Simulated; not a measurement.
CH$_{5}$NO$_{2}$Si (`N[Si]1(O)CO1`), relaxed with RKS PBE-D4/def2-SVP from a rough embedded geometry. The force threshold is 0.03 eV/Å; the program also tests the step.

Total charge 0; spin multiplicity 1.

Start:

```xyz
10

N    -1.671   -0.056   -0.163
Si   -0.162   -0.037    0.448
O     0.170   -1.540    0.997
C     1.068    1.234    0.017
O     0.795    0.121   -0.909
H    -2.154   -0.923    0.049
H    -1.578   -0.122   -1.213
H     0.814   -1.971    0.536
H     1.991    1.137    0.513
H     0.727    2.157   -0.276
```

```
        step  energy (eV)  largest force (eV/Å)  largest move (Å)
           1  -14561.1093                 4.230             0.000
           2  -14562.1346                 1.522             0.194
           3  -14562.4015                 0.950             0.193
           4  -14562.4833                 0.939             0.200
           5  -14562.5189                 0.975             0.095
6 (rejected)  -14562.5125                 1.979             0.200
           7  -14562.5491                 0.719             0.098
           8  -14562.5666                 0.137             0.100
           9  -14562.5693                 0.134             0.027
          10  -14562.5701                 0.086             0.021
          11  -14562.5703                 0.023             0.012
```

End:

```xyz
10

N    -1.729   -0.232   -0.281
Si   -0.053   -0.275    0.036
O     0.170   -1.679    0.905
C     1.079    1.153    0.045
O     1.065    0.184   -1.137
H    -2.320   -1.036   -0.070
H    -2.130    0.393   -0.979
H     1.093   -1.853    1.158
H     2.056    1.167    0.570
H     0.768    2.177   -0.247
```

Run time 12 s (4 threads of an Intel Xeon Platinum 8375C on a shared host); peak host memory 0.17 GiB.
